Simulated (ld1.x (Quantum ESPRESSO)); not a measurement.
**LDA (PZ) TM dataset for Rn (Z = 86), scalar-relativistic all-electron reference.**

| Property | Result |
| --- | --- |
| Element | Rn (Z = 86) |
| Generator | ld1.x (Quantum ESPRESSO) 7.5 |
| Type | norm-conserving Troullier–Martins (Kleinman–Bylander form) |
| Functional | LDA (PZ) |
| Relativity | scalar-relativistic |
| Frozen core | [Xe] 4f14 |
| Valence charge | 18 |
| Reference configuration | 5d10 6s2 6p5.75 (charge +0.25) |
| Partial waves | 6s (bound): rc 1.25 bohr; 6p (bound): rc 1.50 bohr; 5d (bound): rc 1.00 bohr |
| Local potential | the d channel |
| Core correction | none |

All-electron outer shells of the reference configuration (LDA (PZ), scalar-relativistic, ld1.x):

| shell | level (eV) | outermost node (bohr) | outermost maximum (bohr) |
| --- | --- | --- | --- |
| 5s | -204.09 | 0.42 | 0.72 |
| 5p | -130.09 | 0.45 | 0.81 |
| 5d | -48.62 | 0.48 | 0.94 |
| 6s | -24.31 | 0.90 | 1.64 |
| 6p | -9.88 | 1.04 | 2.06 |

(1) Estimate the cutoffs (Ry, on a coarse ladder) from which the occupation-weighted sum of valence levels, in a spherical-Bessel basis at the reference potential, stays within 10 and 1 mRy of its value at 400 Ry.

(2) Does the potential have ghost states?

(3) Which valence shell sets the plane-wave cutoff?

(4) Tests: 5d10 6s2 6p6; 5d10 6s2 6p5; 5d10 6s2 6p4; 5d9 6s2 6p6; 5d10 6s2 6p3; 5d10 6s2 6p2; 5d10 6s1 6p6. Which has the largest error in its energy relative to the reference configuration, and how large is it?

Results:

(1) 180 Ry and 300 Ry.

(2) Ghost states, extra bound levels that the all-electron valence spectrum of the same l lacks: s at -88.7 eV, p at -26.1 eV. A true bound ghost makes a file unfit for plane-wave use.

(3) 6s: its level needs 230 Ry to come within 1 mRy, against 140 Ry for 6p.

(4) 5d9 6s2 6p6, with -1011 meV (all-electron minus pseudo) on +51.19 eV.

The calculation behind this took 2.7 s (wall time) on one thread (processor not recorded).
